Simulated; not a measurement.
cis-[Mn(NCS)2(H2O)4]+ (C₂H₈MnN₂O₄S₂⁺). Total charge 1; triplet. Geometry PBE-D4/def2-SVP.

Cartesian coordinates in Å:
```
Mn -0.1215 -0.2391 0.2009
N -0.3671 1.5890 0.2104
C -0.3564 2.6613 -0.3745
S -0.3612 4.0876 -1.0646
O 0.0115 -2.3138 0.4228
H 0.5879 -2.6496 -0.2967
H -0.8443 -2.7773 0.3059
N 0.9802 -0.3692 -1.2759
C 1.7831 0.1609 -2.0292
S 2.8245 0.7799 -3.0499
O -1.3676 -0.3742 1.8752
H -1.6612 0.5342 2.1010
H -0.9145 -0.7068 2.6781
O -1.7136 -0.5594 -0.9886
H -1.3594 -0.5795 -1.9055
H -2.3613 0.1774 -0.9779
O 1.4218 -0.0196 1.4737
H 1.5468 0.9496 1.5807
H 2.2722 -0.3514 1.1140
```

The 6-31G sets use Cartesian d functions. B3LYP takes the VWN-RPA correlation. Single mean-field runs in def2-TZVP are fitted with def2-universal-jkfit. At HF/6-31G, HF/def2-TZVP, BHLYP-D4/def2-TZVP the charge 1 triplet is spin-contaminated (final ⟨S²⟩ up to 2.48, 2.00 for a pure state). At PBE0-D4/def2-TZVP a quintet of charge 1 lies 1.25 eV below the triplet, each at its own geometry.

(1) Estimate the α-spin orbital energies around the gap (eV) with HF/6-31G, HF/def2-TZVP, B97M-V/def2-TZVP, B3LYP-D4/6-31G, BHLYP-D4/def2-TZVP.

Answers

(1) 
```csv
orbital,HF/6-31G,HF/def2-TZVP,B97M-V/def2-TZVP,B3LYP-D4/6-31G,BHLYP-D4/def2-TZVP
HOMO−13,-20.76,-20.79,-14.30,-14.95,-17.50
HOMO−12,-20.62,-20.65,-14.11,-14.89,-17.24
HOMO−11,-20.46,-20.46,-13.94,-14.75,-16.86
HOMO−10,-20.31,-20.27,-13.63,-14.46,-16.67
HOMO−9,-18.97,-18.88,-13.31,-14.29,-16.64
HOMO−8,-18.85,-18.85,-13.11,-14.15,-16.49
HOMO−7,-18.43,-18.09,-12.90,-13.93,-15.52
HOMO−6,-18.34,-17.83,-11.60,-12.96,-15.50
HOMO−5,-18.22,-17.71,-11.55,-12.91,-15.36
HOMO−4,-18.00,-17.50,-10.93,-12.13,-15.19
HOMO−3,-13.09,-12.93,-9.68,-10.25,-11.41
HOMO−2,-12.93,-12.75,-9.57,-10.19,-11.34
HOMO−1,-12.82,-12.65,-9.51,-10.13,-11.24
HOMO,-12.77,-12.60,-9.25,-9.91,-11.17
LUMO,-2.20,-2.01,-7.14,-6.57,-5.40
LUMO+1,-1.78,-1.88,-7.09,-6.38,-4.79
LUMO+2,-1.06,-0.89,-5.14,-4.70,-3.84
LUMO+3,-0.94,-0.56,-4.29,-4.12,-2.84
LUMO+4,-0.51,-0.24,-3.95,-3.57,-2.48
LUMO+5,0.03,0.14,-3.79,-3.42,-2.36
β HOMO,-12.66,-12.48,-8.76,-9.60,-11.01
β LUMO,-1.70,-1.99,-7.71,-6.73,-5.20
```

Run times: 5 timed runs behind this (inputs of 19 atoms) needed 3.7 to 54 s of wall time each (median 11 s), on one NVIDIA H100 GPU, with 2 threads of AMD EPYC 7R13. Of these: B3LYP-D4/6-31G single point, 3.7 s; BHLYP-D4/def2-TZVP single point, 11 s; B97M-V/def2-TZVP single point, 16 s. Launch command: `dft run in.yaml --threads 2 --pin off --events-out ev --progress --plain --max-ram 22528MiB --backend cuda --devices 0, --max-vram 18GiB`. Each time covers all that its run computed. The hosts and some GPUs were shared, and the program was a development build.
